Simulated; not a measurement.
`CC([SiH3])=C=N` + `N=C[O][AlH2]` → `[AlH2][O]/C=N\[SiH3]` + `CC=C=N`  (ligand exchange at the Si–C bond)

Calculated with an electronic-structure code (gas phase, PBE0-D4/def2-TZVP geometries, no zero-point term in ΔE). CBS: MP2 limit from def2 TZ/QZ plus the TZ coupled-cluster correction, frozen cores. DFT in def2-TZVPP. B3LYP here is the variant with VWN-RPA as its local correlation; programs differ in this. Each species was taken in one conformer, which may not be the lowest.

```csv
level,ΔE (kcal/mol),difference from CCSD(T)/CBS
r2SCAN-D4,-6.0,0.0
ωB97X-V,-6.5,-0.5
ωB97M-V,-6.5,-0.5
B2PLYP,-6.9,-0.9
PBE,-5.4,0.6
r2SCAN,-6.1,-0.1
PBE0,-5.8,0.2
B3LYP,-7.4,-1.4
HF/def2-TZVPP,-9.0,-3.0
MP2/def2-TZVPP,-5.8,0.2
CCSD/def2-TZVPP,-6.6,-0.6
HF/def2-QZVPP,-9.0,-3.0
MP2/def2-QZVPP,-5.8,0.2
SCS-MP2/def2-QZVPP,-6.5,-0.5
HF/CBS(def2),-9.0,-3.0
MP2/CBS(def2),-5.8,0.2
CCSD(T)/CBS,-6.0,0
```

Largest T1 diagnostic among the species: 0.015.

In def2-TZVPP, CCSD(T) changes the Hartree–Fock value by +2.9 kcal/mol (the triples alone add +0.5 kcal/mol) and MP2 changes it by +3.2 kcal/mol.

CCSD(T)/CBS has its own doubt, a few kJ/mol and more with outer-core shells, so smaller differences from it don't rank the levels.

Wall-clock times of runs on species here (8 to 12 atoms): PBE0-D4/def2-TZVPP single point (4 runs), 1.2 to 5.5 s each; PBE0-D4/def2-TZVP vibrational analysis (3 runs), 71 s to 1.7 min each. They ran on 2 to 4 threads of Arm Neoverse N1 or Arm Neoverse V1 (where recorded). Some hosts were shared with other jobs. The program was a development build.
